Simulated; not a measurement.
Reactions of CH5MgN, SMILES `[CH3][Mg][NH2]`.

Computed with an electronic-structure code on PBE0-D4/def2-TZVP structures; ΔE is electronic, products minus reactants. CCSD(T)/CBS is the MP2 limit (def2-TZVPP, def2-QZVPP) plus CCSD(T) − MP2 in def2-TZVPP, frozen cores. This one scheme is used for every species. DFT in def2-TZVPP. For Br, Mg outer-core shells are correlated without core-valence functions, which leaves a few kJ/mol of doubt a bond. Scalar relativity is left out up to krypton. One conformer a species, not always the lowest.

```csv
reaction,PBE-D4 (kJ/mol),ωB97M-V (kJ/mol),CCSD(T)/CBS(def2) (kJ/mol)
`[CH3][Mg][NH2]` + `O[SiH]` → `CO[SiH]` + `[NH2][MgH]`,73,74,85
`[CH3][Mg][NH2]` + `BrB1C=C1` → `[NH2][Mg][Br]` + `CB1C=C1`,-152,-164,-158
`[CH3][Mg][NH2]` + `CCOCC#N` → `C[CH2][Mg][NH2]` + `COCC#N`,32,35,34
`[CH3][Mg][NH2]` + H₂S → `[NH2][Mg][SH]` + CH₄,-149,-151,-151
`[CH3][Mg][NH2]` + `COB(O)F` → `COB(F)OC` + `[NH2][MgH]`,81,79,89
```

Largest T1 diagnostic: 0.016, for `O[SiH]`.

Wall-clock times of runs on species here: PBE0-D4/def2-TZVP vibrational analysis (14 runs), 1.7 s to 5.5 min each. They ran on 2 to 4 threads of various AMD EPYC, Arm Neoverse and Intel Xeon processors (where recorded). Some shared hosts; development build.
